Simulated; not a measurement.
**Nudged elastic band run: AlClH3O2**

Input:

```yaml
crystal:
  periodic: [false, false, false]
  atoms:
    - { symbol: Al, position_ang: [0.000803, -0.356332, 0.000751] }
    - { symbol: Cl, position_ang: [-0.274682, -0.34886, 2.093097] }
    - { symbol: O, position_ang: [1.608931, -0.339529, -0.570151] }
    - { symbol: H, position_ang: [1.820891, -0.346402, -1.518505] }
    - { symbol: O, position_ang: [-1.311896, -0.377639, -1.09415] }
    - { symbol: H, position_ang: [-2.242582, -0.396164, -0.815664] }
    - { symbol: H, position_ang: [0.188735, 0.366325, 5.028222] }
magnetization:
  spin_polarized: true
  initial_magnetization: 1
basis:
  gaussian: { orbitals: def2-SVP }
hamiltonian:
  xc: blyp
  dispersion: d4
neb:
  order_check: false
  images: 9
  f_tol: 0.03
  max_iterations: 60
  final_atoms:
    - { symbol: Al, position_ang: [0.32884479, -1.01403055, 0.25972894] }
    - { symbol: Cl, position_ang: [0.70770635, -0.96337382, 2.43638183] }
    - { symbol: O, position_ang: [1.32097823, -0.00269098, -0.74935265] }
    - { symbol: H, position_ang: [2.02837032, -0.38882458, -1.2946314] }
    - { symbol: O, position_ang: [-1.23993747, 0.28066488, 0.57905259] }
    - { symbol: H, position_ang: [-2.12959073, -0.04507567, 0.32447647] }
    - { symbol: H, position_ang: [-1.22617149, 0.33472972, 1.56794422] }
  initial_path:
    images:
      - { positions_ang: [[0.000803, -0.356332, 0.000751], [-0.274682, -0.34886, 2.093097], [1.608931, -0.339529, -0.570151], [1.820891, -0.346402, -1.518505], [-1.311896, -0.377639, -1.09415], [-2.242582, -0.396164, -0.815664], [0.188735, 0.366325, 5.028222]] }
      - { positions_ang: [[0.00089011, -0.28438872, 0.00101106], [-0.22203289, -0.28204938, 2.17086804], [1.59659569, -0.26840264, -0.63211862], [1.82707239, -0.46380628, -1.4228648], [-1.35665279, -0.30136666, -1.05448742], [-2.20266618, -0.48623597, -0.79176295], [0.14699367, 0.28764865, 4.85295469]] }
      - { positions_ang: [[0.00097722, -0.21244544, 0.00127113], [-0.16938378, -0.21523877, 2.24863908], [1.58426038, -0.19727627, -0.69408625], [1.83325378, -0.58121056, -1.3272246], [-1.40140958, -0.22509433, -1.01482485], [-2.16275037, -0.57630795, -0.7678619], [0.10525234, 0.20897231, 4.67768739]] }
      - { positions_ang: [[0.00106434, -0.14050216, 0.00153119], [-0.11673468, -0.14842815, 2.32641012], [1.57192508, -0.12614991, -0.75605387], [1.83943518, -0.69861484, -1.23158441], [-1.44616637, -0.14882199, -0.97516227], [-2.12283455, -0.66637992, -0.74396085], [0.06351101, 0.13029596, 4.50242008]] }
      - { positions_ang: [[0.00115145, -0.06855887, 0.00179125], [-0.06408557, -0.08161754, 2.40418116], [1.55958977, -0.05502355, -0.81802149], [1.84561657, -0.81601911, -1.13594421], [-1.49092316, -0.07254966, -0.93549969], [-2.08291873, -0.75645189, -0.7200598], [0.02176967, 0.05161962, 4.32715277]] }
      - { positions_ang: [[0.00123856, 0.00338441, 0.00205132], [-0.01143646, -0.01480692, 2.48195221], [1.54725446, 0.01610282, -0.87998912], [1.85179796, -0.93342339, -1.04030401], [-1.53567995, 0.00372268, -0.89583712], [-2.04300292, -0.84652387, -0.69615875], [-0.01997166, -0.02705673, 4.15188547]] }
      - { positions_ang: [[0.06675981, -0.20009858, 0.05358684], [0.1323921, -0.2045203, 2.47283813], [1.50199922, 0.01234406, -0.85386182], [1.88711243, -0.82450363, -1.09116949], [-1.47653145, 0.05911112, -0.60085917], [-2.06032048, -0.68623423, -0.49203171], [-0.26121162, 0.04530056, 3.63509722]] }
      - { positions_ang: [[0.13228105, -0.40358158, 0.10512237], [0.27622066, -0.39423368, 2.46372406], [1.45674397, 0.0085853, -0.82773453], [1.9224269, -0.71558387, -1.14203496], [-1.41738296, 0.11449956, -0.30588123], [-2.07763804, -0.52594459, -0.28790466], [-0.50245159, 0.11765785, 3.11830897]] }
      - { positions_ang: [[0.1978023, -0.60706457, 0.15665789], [0.42004922, -0.58394706, 2.45460998], [1.41148872, 0.00482654, -0.80160724], [1.95774137, -0.60666411, -1.19290044], [-1.35823446, 0.169888, -0.01090329], [-2.0949556, -0.36565495, -0.08377762], [-0.74369156, 0.19001514, 2.60152072]] }
      - { positions_ang: [[0.26332355, -0.81054756, 0.20819342], [0.56387778, -0.77366044, 2.44549591], [1.36623348, 0.00106778, -0.77547994], [1.99305584, -0.49774435, -1.24376592], [-1.29908596, 0.22527644, 0.28407465], [-2.11227316, -0.20536531, 0.12034942], [-0.98493153, 0.26237243, 2.08473247]] }
      - { positions_ang: [[0.32884479, -1.01403055, 0.25972894], [0.70770635, -0.96337382, 2.43638183], [1.32097823, -0.00269098, -0.74935265], [2.02837032, -0.38882458, -1.2946314], [-1.23993747, 0.28066488, 0.57905259], [-2.12959073, -0.04507567, 0.32447647], [-1.22617149, 0.33472972, 1.56794422]] }
```

Command:

```bash
$ dft run input.yaml --threads 2 --pin off --max-ram 3072MiB --backend cpu --events-out ev --progress --plain --runs-dir out
```

Output, in part (warnings, iteration lines):

```
NEB end point (image 0): max|allowed force component| = 1.554e-2 eV/Å (the criterion of neb.relax_end_points is 1.000e-2)
NEB end point (image 10): max|allowed force component| = 1.830e-2 eV/Å (the criterion of neb.relax_end_points is 1.000e-2)
NEB iter   1: max|band force component| = 1.559e1 eV/Å  barrier→ = 2.0824 eV  barrier← = 2.7103 eV  Δτ_max = 0.2000 Å  (362 SCF iters)
NEB iter   2: max|band force component| = 2.195e0 eV/Å  barrier→ = 0.9627 eV  barrier← = 1.5906 eV  Δτ_max = 0.2000 Å  (314 SCF iters)
NEB iter   3: max|band force component| = 1.293e0 eV/Å  barrier→ = 0.9147 eV  barrier← = 1.5426 eV  Δτ_max = 0.1028 Å  (289 SCF iters)
NEB iter   4: max|band force component| = 1.266e0 eV/Å  barrier→ = 0.8767 eV  barrier← = 1.5046 eV  Δτ_max = 0.1026 Å  (268 SCF iters)
NEB iter   5: max|band force component| = 1.137e0 eV/Å  barrier→ = 0.8320 eV  barrier← = 1.4599 eV  Δτ_max = 0.1027 Å  (273 SCF iters)
NEB iter   6: max|band force component| = 9.279e-1 eV/Å  barrier→ = 0.7796 eV  barrier← = 1.4075 eV  Δτ_max = 0.1020 Å  (267 SCF iters)
NEB iter   7: max|band force component| = 8.566e-1 eV/Å  barrier→ = 0.7356 eV  barrier← = 1.3634 eV  Δτ_max = 0.1005 Å  (269 SCF iters)
NEB iter   8: max|band force component| = 6.635e-1 eV/Å  barrier→ = 0.6800 eV  barrier← = 1.3079 eV  Δτ_max = 0.1017 Å  (266 SCF iters)
NEB iter   9: max|band force component| = 6.687e-1 eV/Å  barrier→ = 0.6264 eV  barrier← = 1.2543 eV  Δτ_max = 0.0500 Å  (270 SCF iters)
NEB iter  10: max|band force component| = 5.556e-1 eV/Å  barrier→ = 0.6198 eV  barrier← = 1.2477 eV  CI = image 5  Δτ_max = 0.1014 Å  (256 SCF iters)
NEB iter  11: max|band force component| = 5.812e-1 eV/Å  barrier→ = 0.6101 eV  barrier← = 1.2380 eV  CI = image 5  Δτ_max = 0.1804 Å  (261 SCF iters)
NEB iter  12: max|band force component| = 5.296e-1 eV/Å  barrier→ = 0.6438 eV  barrier← = 1.2717 eV  CI = image 5  Δτ_max = 0.1974 Å  (262 SCF iters)
NEB iter  13: max|band force component| = 3.515e-1 eV/Å  barrier→ = 0.6532 eV  barrier← = 1.2811 eV  CI = image 5  Δτ_max = 0.1247 Å  (272 SCF iters)
NEB iter  14: max|band force component| = 2.419e-1 eV/Å  barrier→ = 0.6472 eV  barrier← = 1.2751 eV  CI = image 5  Δτ_max = 0.1909 Å  (255 SCF iters)
NEB iter  15: max|band force component| = 4.215e-1 eV/Å  barrier→ = 0.6406 eV  barrier← = 1.2685 eV  CI = image 5  Δτ_max = 0.1001 Å  (272 SCF iters)
NEB iter  16: max|band force component| = 1.929e-1 eV/Å  barrier→ = 0.6408 eV  barrier← = 1.2687 eV  CI = image 5  Δτ_max = 0.1938 Å  (259 SCF iters)
NEB iter  17: max|band force component| = 3.268e-1 eV/Å  barrier→ = 0.6402 eV  barrier← = 1.2681 eV  CI = image 5  Δτ_max = 0.1008 Å  (273 SCF iters)
NEB iter  18: max|band force component| = 3.820e-1 eV/Å  barrier→ = 0.6395 eV  barrier← = 1.2674 eV  CI = image 5  Δτ_max = 0.0488 Å  (258 SCF iters)
NEB iter  19: max|band force component| = 1.456e-1 eV/Å  barrier→ = 0.6390 eV  barrier← = 1.2669 eV  CI = image 5  Δτ_max = 0.0978 Å  (253 SCF iters)
NEB iter  20: max|band force component| = 2.120e-1 eV/Å  barrier→ = 0.6384 eV  barrier← = 1.2663 eV  CI = image 5  Δτ_max = 0.0487 Å  (257 SCF iters)
NEB iter  21: max|band force component| = 2.188e-1 eV/Å  barrier→ = 0.6380 eV  barrier← = 1.2658 eV  CI = image 5  Δτ_max = 0.0484 Å  (243 SCF iters)
NEB iter  22: max|band force component| = 2.128e-1 eV/Å  barrier→ = 0.6376 eV  barrier← = 1.2655 eV  CI = image 5  Δτ_max = 0.0244 Å  (249 SCF iters)
NEB iter  23: max|band force component| = 1.789e-1 eV/Å  barrier→ = 0.6375 eV  barrier← = 1.2653 eV  CI = image 5  Δτ_max = 0.0122 Å  (245 SCF iters)
NEB iter  24: max|band force component| = 1.495e-1 eV/Å  barrier→ = 0.6374 eV  barrier← = 1.2652 eV  CI = image 5  Δτ_max = 0.0244 Å  (240 SCF iters)
NEB iter  25: max|band force component| = 1.309e-1 eV/Å  barrier→ = 0.6373 eV  barrier← = 1.2652 eV  CI = image 5  Δτ_max = 0.0488 Å  (241 SCF iters)
NEB iter  26: max|band force component| = 1.110e-1 eV/Å  barrier→ = 0.6372 eV  barrier← = 1.2651 eV  CI = image 5  Δτ_max = 0.0486 Å  (247 SCF iters)
NEB iter  27: max|band force component| = 1.083e-1 eV/Å  barrier→ = 0.6372 eV  barrier← = 1.2651 eV  CI = image 5  Δτ_max = 0.0486 Å  (243 SCF iters)
NEB iter  28: max|band force component| = 1.289e-1 eV/Å  barrier→ = 0.6372 eV  barrier← = 1.2651 eV  CI = image 5  Δτ_max = 0.0244 Å  (228 SCF iters)
NEB iter  29: max|band force component| = 1.038e-1 eV/Å  barrier→ = 0.6372 eV  barrier← = 1.2651 eV  CI = image 5  Δτ_max = 0.0243 Å  (242 SCF iters)
NEB iter  30: max|band force component| = 1.128e-1 eV/Å  barrier→ = 0.6372 eV  barrier← = 1.2651 eV  CI = image 5  Δτ_max = 0.0122 Å  (230 SCF iters)
NEB iter  31: max|band force component| = 1.001e-1 eV/Å  barrier→ = 0.6372 eV  barrier← = 1.2651 eV  CI = image 5  Δτ_max = 0.0243 Å  (226 SCF iters)
NEB iter  32: max|band force component| = 8.604e-2 eV/Å  barrier→ = 0.6372 eV  barrier← = 1.2651 eV  CI = image 5  Δτ_max = 0.0243 Å  (227 SCF iters)
NEB iter  33: max|band force component| = 8.683e-2 eV/Å  barrier→ = 0.6372 eV  barrier← = 1.2651 eV  CI = image 5  Δτ_max = 0.0243 Å  (233 SCF iters)
NEB iter  34: max|band force component| = 7.898e-2 eV/Å  barrier→ = 0.6372 eV  barrier← = 1.2651 eV  CI = image 5  Δτ_max = 0.0489 Å  (231 SCF iters)
NEB iter  35: max|band force component| = 1.521e-1 eV/Å  barrier→ = 0.6372 eV  barrier← = 1.2651 eV  CI = image 5  Δτ_max = 0.0245 Å  (220 SCF iters)
NEB iter  36: max|band force component| = 1.637e-1 eV/Å  barrier→ = 0.6372 eV  barrier← = 1.2651 eV  CI = image 5  Δτ_max = 0.0123 Å  (236 SCF iters)
NEB iter  37: max|band force component| = 1.635e-1 eV/Å  barrier→ = 0.6372 eV  barrier← = 1.2651 eV  CI = image 5  Δτ_max = 0.0243 Å  (235 SCF iters)
NEB iter  38: max|band force component| = 1.745e-1 eV/Å  barrier→ = 0.6372 eV  barrier← = 1.2651 eV  CI = image 5  Δτ_max = 0.0500 Å  (234 SCF iters)
NEB iter  39: max|band force component| = 3.341e-1 eV/Å  barrier→ = 0.6372 eV  barrier← = 1.2651 eV  CI = image 5  Δτ_max = 0.0243 Å  (228 SCF iters)
NEB iter  40: max|band force component| = 2.288e-1 eV/Å  barrier→ = 0.6372 eV  barrier← = 1.2651 eV  CI = image 5  Δτ_max = 0.0489 Å  (226 SCF iters)
NEB iter  41: max|band force component| = 3.065e-1 eV/Å  barrier→ = 0.6372 eV  barrier← = 1.2651 eV  CI = image 5  Δτ_max = 0.0489 Å  (220 SCF iters)
NEB iter  42: max|band force component| = 4.262e-1 eV/Å  barrier→ = 0.6372 eV  barrier← = 1.2651 eV  CI = image 5  Δτ_max = 0.0974 Å  (235 SCF iters)
NEB iter  43: max|band force component| = 5.461e-1 eV/Å  barrier→ = 0.6372 eV  barrier← = 1.2651 eV  CI = image 5  Δτ_max = 0.0974 Å  (243 SCF iters)
NEB iter  44: max|band force component| = 5.821e-1 eV/Å  barrier→ = 0.6372 eV  barrier← = 1.2651 eV  CI = image 5  Δτ_max = 0.0487 Å  (241 SCF iters)
NEB iter  45: max|band force component| = 4.573e-1 eV/Å  barrier→ = 0.6372 eV  barrier← = 1.2651 eV  CI = image 5  Δτ_max = 0.0973 Å  (242 SCF iters)
NEB iter  46: max|band force component| = 4.050e-1 eV/Å  barrier→ = 0.6372 eV  barrier← = 1.2651 eV  CI = image 5  Δτ_max = 0.1020 Å  (248 SCF iters)
NEB iter  47: max|band force component| = 5.601e-1 eV/Å  barrier→ = 0.6372 eV  barrier← = 1.2651 eV  CI = image 5  Δτ_max = 0.0485 Å  (249 SCF iters)
NEB iter  48: max|band force component| = 2.268e-1 eV/Å  barrier→ = 0.6372 eV  barrier← = 1.2651 eV  CI = image 5  Δτ_max = 0.0959 Å  (239 SCF iters)
NEB iter  49: max|band force component| = 2.663e-1 eV/Å  barrier→ = 0.6372 eV  barrier← = 1.2651 eV  CI = image 5  Δτ_max = 0.0972 Å  (242 SCF iters)
NEB iter  50: max|band force component| = 4.763e-1 eV/Å  barrier→ = 0.6372 eV  barrier← = 1.2651 eV  CI = image 5  Δτ_max = 0.0500 Å  (239 SCF iters)
NEB iter  51: max|band force component| = 1.752e-1 eV/Å  barrier→ = 0.6372 eV  barrier← = 1.2651 eV  CI = image 5  Δτ_max = 0.0986 Å  (236 SCF iters)
NEB iter  52: max|band force component| = 2.382e-1 eV/Å  barrier→ = 0.6372 eV  barrier← = 1.2651 eV  CI = image 5  Δτ_max = 0.0487 Å  (237 SCF iters)
NEB iter  53: max|band force component| = 1.957e-1 eV/Å  barrier→ = 0.6372 eV  barrier← = 1.2651 eV  CI = image 5  Δτ_max = 0.0490 Å  (240 SCF iters)
NEB iter  54: max|band force component| = 2.020e-1 eV/Å  barrier→ = 0.6372 eV  barrier← = 1.2651 eV  CI = image 5  Δτ_max = 0.0489 Å  (240 SCF iters)
NEB iter  55: max|band force component| = 7.049e-2 eV/Å  barrier→ = 0.6372 eV  barrier← = 1.2651 eV  CI = image 5  Δτ_max = 0.0930 Å  (227 SCF iters)
NEB iter  56: max|band force component| = 9.846e-2 eV/Å  barrier→ = 0.6372 eV  barrier← = 1.2651 eV  CI = image 5  Δτ_max = 0.0463 Å  (225 SCF iters)
NEB iter  57: max|band force component| = 9.091e-2 eV/Å  barrier→ = 0.6372 eV  barrier← = 1.2651 eV  CI = image 5  Δτ_max = 0.0463 Å  (220 SCF iters)
NEB iter  58: max|band force component| = 1.830e-1 eV/Å  barrier→ = 0.6372 eV  barrier← = 1.2651 eV  CI = image 5  Δτ_max = 0.0231 Å  (220 SCF iters)
NEB iter  59: max|band force component| = 7.334e-2 eV/Å  barrier→ = 0.6372 eV  barrier← = 1.2651 eV  CI = image 5  Δτ_max = 0.0463 Å  (227 SCF iters)
NEB iter  60: max|band force component| = 5.391e-2 eV/Å  barrier→ = 0.6372 eV  barrier← = 1.2651 eV  CI = image 5  Δτ_max = 0.0463 Å  (225 SCF iters)
Error: NEB band did not converge after 60 iterations: max|band force component| = 5.39e-2 eV/Å (threshold 3.0e-2); raise `neb.max_iterations` in a new run, which can start from the last band evaluated (`neb.initial_path`, with `crystal.atoms` and `neb.final_atoms` set to its first and last images), …
```

The run ended unconverged. The band didn't meet its force threshold, so its energies are provisional: the largest band force was still 0.05 eV/Å, and over the last iterations the top stayed at 0.64 eV. Neighbouring images lie up to 2.3 Å apart, so the band is torn or far too coarse. Inner images lie below an end point, which means an intermediate or an end that isn't the lowest structure nearby.

Final band (atoms are numbered from 1 in the order of the input):

```tsv
image	path coordinate (Å)	energy (kcal/mol)	O5–H7 (Å)
0	0.00	0.0	6.35
1	2.31	-0.2	4.91
2	4.63	-0.1	3.69
3	6.94	0.2	5.44
4	9.24	-0.2	3.17
5	11.54	14.7	4.64
6	12.36	8.8	4.07
7	13.18	7.1	3.03
8	14.01	3.7	2.09
9	14.83	-1.1	1.24
10	15.66	-14.5	0.99
```

Time of the run: 14 min on 2 threads of Arm Neoverse V2 (shared host), peak memory 0.17 GiB.
